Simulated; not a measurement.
## Nudged elastic band run: AlFH$_{5}$NSi

The input (input.yaml):

```yaml
crystal:
  periodic: [false, false, false]
  atoms:
    - { symbol: "N", position_ang: [-0.0212, 1.607455, -0.248757] }
    - { symbol: Si, position_ang: [0.738704, 0.03277, -0.350712] }
    - { symbol: F, position_ang: [0.909373, -0.551111, -1.923797] }
    - { symbol: Al, position_ang: [-0.740744, -1.498989, 0.890859] }
    - { symbol: H, position_ang: [-1.002324, 1.683418, -0.537098] }
    - { symbol: H, position_ang: [0.49602, 2.431941, -0.574989] }
    - { symbol: H, position_ang: [2.149596, 0.254736, 0.143602] }
    - { symbol: H, position_ang: [-0.195988, -2.623245, 1.907058] }
    - { symbol: H, position_ang: [-2.333437, -1.336975, 0.693834] }
basis:
  gaussian: { orbitals: cc-pVDZ }
hamiltonian:
  xc: pbe
  dispersion: d4
neb:
  order_check: false
  images: 7
  f_tol: 0.03
  max_iterations: 60
  final_atoms:
    - { symbol: "N", position_ang: [0.34102716, 1.25692596, -0.31077425] }
    - { symbol: Si, position_ang: [1.32785059, -0.59234222, -0.42817774] }
    - { symbol: F, position_ang: [1.04735102, -0.62951737, -2.11386428] }
    - { symbol: Al, position_ang: [-0.70291492, -1.53041894, 0.76763398] }
    - { symbol: H, position_ang: [-0.17412523, 1.38197518, -1.19724141] }
    - { symbol: H, position_ang: [-0.34782496, 1.25573606, 0.46612247] }
    - { symbol: H, position_ang: [0.96857549, 2.06524111, -0.19504262] }
    - { symbol: H, position_ang: [-1.13190992, -2.96527792, 1.39248999] }
    - { symbol: H, position_ang: [-1.32802922, -0.24232186, 1.61885386] }
  initial_path:
    images:
      - { positions_ang: [[-0.0212, 1.607455, -0.248757], [0.738704, 0.03277, -0.350712], [0.909373, -0.551111, -1.923797], [-0.740744, -1.498989, 0.890859], [-1.002324, 1.683418, -0.537098], [0.49602, 2.431941, -0.574989], [2.149596, 0.254736, 0.143602], [-0.195988, -2.623245, 1.907058], [-2.333437, -1.336975, 0.693834]] }
      - { positions_ang: [[0.04723045, 1.57682577, -0.33182796], [0.77866057, 0.0117353, -0.28593654], [0.97899221, -0.59112494, -1.83131452], [-0.73465819, -1.503962, 0.92818778], [-0.82068655, 1.64731105, -0.76185861], [0.34149771, 2.35328427, -0.40515822], [1.98065229, 0.47322573, 0.05044463], [-0.33881601, -2.73776082, 1.66138274], [-2.23287248, -1.22953435, 0.9760807]] }
      - { positions_ang: [[0.1156609, 1.54619654, -0.41489892], [0.81861714, -0.00929941, -0.22116108], [1.04861142, -0.63113889, -1.73883203], [-0.72857239, -1.508935, 0.96551657], [-0.6390491, 1.61120409, -0.98661923], [0.18697542, 2.27462754, -0.23532744], [1.81170858, 0.69171547, -0.04271274], [-0.48164402, -2.85227665, 1.41570747], [-2.13230795, -1.1220937, 1.25832741]] }
      - { positions_ang: [[0.18409135, 1.51556731, -0.49796988], [0.85857371, -0.03033411, -0.15638562], [1.11823063, -0.67115283, -1.64634955], [-0.72248658, -1.513908, 1.00284535], [-0.45741165, 1.57509714, -1.21137984], [0.03245313, 2.19597081, -0.06549666], [1.64276487, 0.9102052, -0.13587012], [-0.62447203, -2.96679247, 1.17003221], [-2.03174343, -1.01465306, 1.54057411]] }
      - { positions_ang: [[0.25252179, 1.48493808, -0.58104084], [0.89853028, -0.05136882, -0.09161016], [1.18784984, -0.71116677, -1.55386707], [-0.71640077, -1.51888099, 1.04017414], [-0.27577419, 1.53899018, -1.43614046], [-0.12206916, 2.11731408, 0.10433412], [1.47382116, 1.12869494, -0.22902749], [-0.76730004, -3.08130829, 0.92435694], [-1.9311789, -0.90721241, 1.82282081]] }
      - { positions_ang: [[0.27464814, 1.42793505, -0.51347419], [1.00586036, -0.18661217, -0.17575205], [1.15272513, -0.69075442, -1.69386637], [-0.71302931, -1.52176548, 0.9720391], [-0.25036195, 1.49973643, -1.3764157], [-0.17850811, 1.90191958, 0.19478121], [1.34750974, 1.36283148, -0.22053127], [-0.85845251, -3.0523007, 1.0413902], [-1.78039148, -0.74098977, 1.77182908]] }
      - { positions_ang: [[0.29677448, 1.37093202, -0.44590754], [1.11319044, -0.32185552, -0.25989395], [1.11760043, -0.67034207, -1.83386567], [-0.70965785, -1.52464997, 0.90390406], [-0.22494971, 1.46048268, -1.31669094], [-0.23494706, 1.68652507, 0.28522829], [1.22119832, 1.59696802, -0.21203505], [-0.94960498, -3.0232931, 1.15842347], [-1.62960406, -0.57476713, 1.72083734]] }
      - { positions_ang: [[0.31890082, 1.31392899, -0.3783409], [1.22052051, -0.45709887, -0.34403584], [1.08247572, -0.64992972, -1.97386497], [-0.70628639, -1.52753445, 0.83576902], [-0.19953747, 1.42122893, -1.25696617], [-0.29138601, 1.47113057, 0.37567538], [1.0948869, 1.83110457, -0.20353884], [-1.04075745, -2.99428551, 1.27545673], [-1.47881664, -0.4085445, 1.6698456]] }
      - { positions_ang: [[0.34102716, 1.25692596, -0.31077425], [1.32785059, -0.59234222, -0.42817774], [1.04735102, -0.62951737, -2.11386428], [-0.70291492, -1.53041894, 0.76763398], [-0.17412523, 1.38197518, -1.19724141], [-0.34782496, 1.25573606, 0.46612247], [0.96857549, 2.06524111, -0.19504262], [-1.13190992, -2.96527792, 1.39248999], [-1.32802922, -0.24232186, 1.61885386]] }
```

Launched with:

```bash
$ dft run input.yaml --threads 2 --pin off --max-ram 3072MiB --backend cpu --events-out ev --progress --plain --runs-dir out
```

Output, in part (warnings, iteration lines):

```
NEB end point (image 0): max|allowed force component| = 1.298e-2 eV/Å (the criterion of neb.relax_end_points is 1.000e-2)
NEB end point (image 8): max|allowed force component| = 1.298e-2 eV/Å (the criterion of neb.relax_end_points is 1.000e-2)
NEB iter   1: max|band force component| = 2.812e1 eV/Å  barrier→ = 5.6935 eV  barrier← = 4.4248 eV  Δτ_max = 0.1985 Å  (281 SCF iters)
NEB iter   2: max|band force component| = 3.865e0 eV/Å  barrier→ = 2.9276 eV  barrier← = 1.6590 eV  Δτ_max = 0.1946 Å  (212 SCF iters)
NEB iter   3: max|band force component| = 1.663e0 eV/Å  barrier→ = 2.3612 eV  barrier← = 1.0925 eV  Δτ_max = 0.2000 Å  (220 SCF iters)
NEB iter   4: max|band force component| = 8.475e-1 eV/Å  barrier→ = 2.1238 eV  barrier← = 0.8552 eV  Δτ_max = 0.2000 Å  (207 SCF iters)
NEB iter   5: max|band force component| = 1.099e0 eV/Å  barrier→ = 2.1999 eV  barrier← = 0.9312 eV  Δτ_max = 0.1006 Å  (207 SCF iters)
NEB iter   6: max|band force component| = 1.267e0 eV/Å  barrier→ = 2.1241 eV  barrier← = 0.8554 eV  CI = image 5  Δτ_max = 0.1992 Å  (201 SCF iters)
NEB iter   7: max|band force component| = 1.492e0 eV/Å  barrier→ = 2.4697 eV  barrier← = 1.2010 eV  CI = image 5  Δτ_max = 0.2000 Å  (210 SCF iters)
NEB iter   8: max|band force component| = 1.552e0 eV/Å  barrier→ = 2.8124 eV  barrier← = 1.5437 eV  CI = image 5  Δτ_max = 0.1009 Å  (208 SCF iters)
NEB iter   9: max|band force component| = 5.715e-1 eV/Å  barrier→ = 2.8061 eV  barrier← = 1.5375 eV  CI = image 5  Δτ_max = 0.2000 Å  (198 SCF iters)
NEB iter  10: max|band force component| = 6.090e-1 eV/Å  barrier→ = 2.7496 eV  barrier← = 1.4810 eV  CI = image 5  Δτ_max = 0.1005 Å  (206 SCF iters)
NEB iter  11: max|band force component| = 3.151e-1 eV/Å  barrier→ = 2.7328 eV  barrier← = 1.4641 eV  CI = image 5  Δτ_max = 0.1660 Å  (198 SCF iters)
NEB iter  12: max|band force component| = 3.164e-1 eV/Å  barrier→ = 2.7234 eV  barrier← = 1.4547 eV  CI = image 5  Δτ_max = 0.0838 Å  (199 SCF iters)
NEB iter  13: max|band force component| = 4.198e-1 eV/Å  barrier→ = 2.7190 eV  barrier← = 1.4504 eV  CI = image 5  Δτ_max = 0.0417 Å  (199 SCF iters)
NEB iter  14: max|band force component| = 9.463e-2 eV/Å  barrier→ = 2.7175 eV  barrier← = 1.4489 eV  CI = image 5  Δτ_max = 0.0322 Å  (198 SCF iters)
NEB iter  15: max|band force component| = 9.118e-2 eV/Å  barrier→ = 2.7169 eV  barrier← = 1.4483 eV  CI = image 5  Δτ_max = 0.0352 Å  (191 SCF iters)
NEB iter  16: max|band force component| = 6.789e-2 eV/Å  barrier→ = 2.7163 eV  barrier← = 1.4477 eV  CI = image 5  Δτ_max = 0.0297 Å  (198 SCF iters)
NEB iter  17: max|band force component| = 5.137e-2 eV/Å  barrier→ = 2.7154 eV  barrier← = 1.4467 eV  CI = image 5  Δτ_max = 0.0370 Å  (195 SCF iters)
NEB iter  18: max|band force component| = 3.963e-2 eV/Å  barrier→ = 2.7138 eV  barrier← = 1.4452 eV  CI = image 5  Δτ_max = 0.0845 Å  (192 SCF iters)
NEB iter  19: max|band force component| = 2.451e-1 eV/Å  barrier→ = 2.7107 eV  barrier← = 1.4421 eV  CI = image 5  Δτ_max = 0.0416 Å  (189 SCF iters)
NEB iter  20: max|band force component| = 9.218e-2 eV/Å  barrier→ = 2.7072 eV  barrier← = 1.4385 eV  CI = image 5  Δτ_max = 0.0832 Å  (191 SCF iters)
NEB iter  21: max|band force component| = 1.923e-1 eV/Å  barrier→ = 2.6975 eV  barrier← = 1.4288 eV  CI = image 5  Δτ_max = 0.0416 Å  (197 SCF iters)
NEB iter  22: max|band force component| = 1.241e-1 eV/Å  barrier→ = 2.6912 eV  barrier← = 1.4225 eV  CI = image 5  Δτ_max = 0.0830 Å  (193 SCF iters)
NEB iter  23: max|band force component| = 1.580e-1 eV/Å  barrier→ = 2.6761 eV  barrier← = 1.4075 eV  CI = image 5  Δτ_max = 0.0830 Å  (194 SCF iters)
NEB iter  24: max|band force component| = 2.343e-1 eV/Å  barrier→ = 2.6591 eV  barrier← = 1.3904 eV  CI = image 5  Δτ_max = 0.0830 Å  (194 SCF iters)
NEB iter  25: max|band force component| = 3.089e-1 eV/Å  barrier→ = 2.6415 eV  barrier← = 1.3728 eV  CI = image 5  Δτ_max = 0.0830 Å  (196 SCF iters)
NEB iter  26: max|band force component| = 3.653e-1 eV/Å  barrier→ = 2.6255 eV  barrier← = 1.3568 eV  CI = image 5  Δτ_max = 0.0832 Å  (197 SCF iters)
NEB iter  27: max|band force component| = 3.827e-1 eV/Å  barrier→ = 2.6133 eV  barrier← = 1.3446 eV  CI = image 5  Δτ_max = 0.0832 Å  (194 SCF iters)
NEB iter  28: max|band force component| = 3.672e-1 eV/Å  barrier→ = 2.6068 eV  barrier← = 1.3382 eV  CI = image 5  Δτ_max = 0.0427 Å  (198 SCF iters)
NEB iter  29: max|band force component| = 2.132e-1 eV/Å  barrier→ = 2.6040 eV  barrier← = 1.3353 eV  CI = image 5  Δτ_max = 0.0831 Å  (192 SCF iters)
NEB iter  30: max|band force component| = 1.615e-1 eV/Å  barrier→ = 2.6020 eV  barrier← = 1.3333 eV  CI = image 5  Δτ_max = 0.0829 Å  (198 SCF iters)
NEB iter  31: max|band force component| = 1.187e-1 eV/Å  barrier→ = 2.6015 eV  barrier← = 1.3328 eV  CI = image 5  Δτ_max = 0.0831 Å  (201 SCF iters)
NEB iter  32: max|band force component| = 1.586e-1 eV/Å  barrier→ = 2.6013 eV  barrier← = 1.3327 eV  CI = image 5  Δτ_max = 0.0416 Å  (194 SCF iters)
NEB iter  33: max|band force component| = 1.773e-1 eV/Å  barrier→ = 2.6013 eV  barrier← = 1.3326 eV  CI = image 5  Δτ_max = 0.0416 Å  (182 SCF iters)
NEB iter  34: max|band force component| = 1.775e-1 eV/Å  barrier→ = 2.6013 eV  barrier← = 1.3326 eV  CI = image 5  Δτ_max = 0.0416 Å  (190 SCF iters)
NEB iter  35: max|band force component| = 1.676e-1 eV/Å  barrier→ = 2.6013 eV  barrier← = 1.3326 eV  CI = image 5  Δτ_max = 0.0416 Å  (174 SCF iters)
NEB iter  36: max|band force component| = 1.587e-1 eV/Å  barrier→ = 2.6013 eV  barrier← = 1.3326 eV  CI = image 5  Δτ_max = 0.0416 Å  (178 SCF iters)
NEB iter  37: max|band force component| = 8.608e-2 eV/Å  barrier→ = 2.6013 eV  barrier← = 1.3326 eV  CI = image 5  Δτ_max = 0.0833 Å  (183 SCF iters)
NEB iter  38: max|band force component| = 2.046e-1 eV/Å  barrier→ = 2.6013 eV  barrier← = 1.3326 eV  CI = image 5  Δτ_max = 0.0416 Å  (176 SCF iters)
NEB iter  39: max|band force component| = 7.702e-2 eV/Å  barrier→ = 2.6013 eV  barrier← = 1.3326 eV  CI = image 5  Δτ_max = 0.0830 Å  (169 SCF iters)
NEB iter  40: max|band force component| = 7.308e-2 eV/Å  barrier→ = 2.6013 eV  barrier← = 1.3326 eV  CI = image 5  Δτ_max = 0.0831 Å  (168 SCF iters)
NEB iter  41: max|band force component| = 7.384e-2 eV/Å  barrier→ = 2.6013 eV  barrier← = 1.3326 eV  CI = image 5  Δτ_max = 0.0416 Å  (172 SCF iters)
NEB iter  42: max|band force component| = 6.152e-2 eV/Å  barrier→ = 2.6013 eV  barrier← = 1.3326 eV  CI = image 5  Δτ_max = 0.0416 Å  (164 SCF iters)
NEB iter  43: max|band force component| = 5.380e-2 eV/Å  barrier→ = 2.6013 eV  barrier← = 1.3326 eV  CI = image 5  Δτ_max = 0.0415 Å  (166 SCF iters)
NEB iter  44: max|band force component| = 5.270e-2 eV/Å  barrier→ = 2.6013 eV  barrier← = 1.3326 eV  CI = image 5  Δτ_max = 0.0416 Å  (164 SCF iters)
NEB iter  45: max|band force component| = 5.485e-2 eV/Å  barrier→ = 2.6013 eV  barrier← = 1.3326 eV  CI = image 5  Δτ_max = 0.0831 Å  (165 SCF iters)
NEB iter  46: max|band force component| = 6.152e-2 eV/Å  barrier→ = 2.6013 eV  barrier← = 1.3326 eV  CI = image 5  Δτ_max = 0.0832 Å  (166 SCF iters)
NEB iter  47: max|band force component| = 6.632e-2 eV/Å  barrier→ = 2.6013 eV  barrier← = 1.3326 eV  CI = image 5  Δτ_max = 0.0832 Å  (162 SCF iters)
NEB iter  48: max|band force component| = 8.610e-2 eV/Å  barrier→ = 2.6013 eV  barrier← = 1.3326 eV  CI = image 5  Δτ_max = 0.0416 Å  (162 SCF iters)
NEB iter  49: max|band force component| = 7.146e-2 eV/Å  barrier→ = 2.6013 eV  barrier← = 1.3326 eV  CI = image 5  Δτ_max = 0.0414 Å  (158 SCF iters)
NEB iter  50: max|band force component| = 5.281e-2 eV/Å  barrier→ = 2.6013 eV  barrier← = 1.3326 eV  CI = image 5  Δτ_max = 0.0416 Å  (155 SCF iters)
NEB iter  51: max|band force component| = 4.445e-2 eV/Å  barrier→ = 2.6013 eV  barrier← = 1.3326 eV  CI = image 5  Δτ_max = 0.0416 Å  (146 SCF iters)
NEB iter  52: max|band force component| = 4.233e-2 eV/Å  barrier→ = 2.6013 eV  barrier← = 1.3326 eV  CI = image 5  Δτ_max = 0.0407 Å  (148 SCF iters)
NEB iter  53: max|band force component| = 4.862e-2 eV/Å  barrier→ = 2.6013 eV  barrier← = 1.3326 eV  CI = image 5  Δτ_max = 0.0204 Å  (145 SCF iters)
NEB iter  54: max|band force component| = 3.480e-2 eV/Å  barrier→ = 2.6013 eV  barrier← = 1.3326 eV  CI = image 5  Δτ_max = 0.0204 Å  (131 SCF iters)
NEB iter  55: max|band force component| = 3.341e-2 eV/Å  barrier→ = 2.6013 eV  barrier← = 1.3326 eV  CI = image 5  Δτ_max = 0.0204 Å  (141 SCF iters)
NEB iter  56: max|band force component| = 3.688e-2 eV/Å  barrier→ = 2.6013 eV  barrier← = 1.3326 eV  CI = image 5  Δτ_max = 0.0402 Å  (140 SCF iters)
NEB iter  57: max|band force component| = 4.389e-2 eV/Å  barrier→ = 2.6013 eV  barrier← = 1.3326 eV  CI = image 5  Δτ_max = 0.0796 Å  (137 SCF iters)
NEB iter  58: max|band force component| = 6.502e-2 eV/Å  barrier→ = 2.6013 eV  barrier← = 1.3326 eV  CI = image 5  Δτ_max = 0.0786 Å  (146 SCF iters)
NEB iter  59: max|band force component| = 8.280e-2 eV/Å  barrier→ = 2.6013 eV  barrier← = 1.3326 eV  CI = image 5  Δτ_max = 0.0374 Å  (154 SCF iters)
NEB iter  60: max|band force component| = 1.018e-1 eV/Å  barrier→ = 2.6013 eV  barrier← = 1.3326 eV  CI = image 5  Δτ_max = 0.0382 Å  (152 SCF iters)
Error: NEB band did not converge after 60 iterations: max|band force component| = 1.02e-1 eV/Å (threshold 3.0e-2); raise `neb.max_iterations` in a new run, which can start from the last band evaluated (`neb.initial_path`, with `crystal.atoms` and `neb.final_atoms` set to its first and last images), …
```

The run ended unconverged. The band didn't meet its force threshold, so its energies are provisional: the largest band force was still 0.10 eV/Å, and over the last iterations the top stayed at 2.60 eV. Neighbouring images lie up to 2.4 Å apart, so the band is torn or far too coarse. The orbitals stay closed-shell, which can raise the energy where a bond breaks towards radicals; this wasn't checked here.

Final band (atoms are numbered from 1 in the order of the input):

```tsv
image	path coordinate (Å)	energy (eV)	Si2–H7 (Å)	N1–H7 (Å)
0	0.00	0.00	1.51	2.59
1	2.43	0.06	1.51	2.59
2	4.86	0.20	1.52	2.78
3	7.30	0.06	1.51	2.58
4	9.74	0.00	1.51	2.59
5	12.18	2.60	1.69	1.36
6	13.28	1.33	2.59	1.03
7	14.38	1.31	2.69	1.03
8	15.48	1.27	2.69	1.03
```

The run took 7 min on 2 threads of Intel(R) Xeon(R) Platinum 8375C CPU @ 2.90GHz (Ice Lake), on a shared host, peak memory 0.16 GiB.
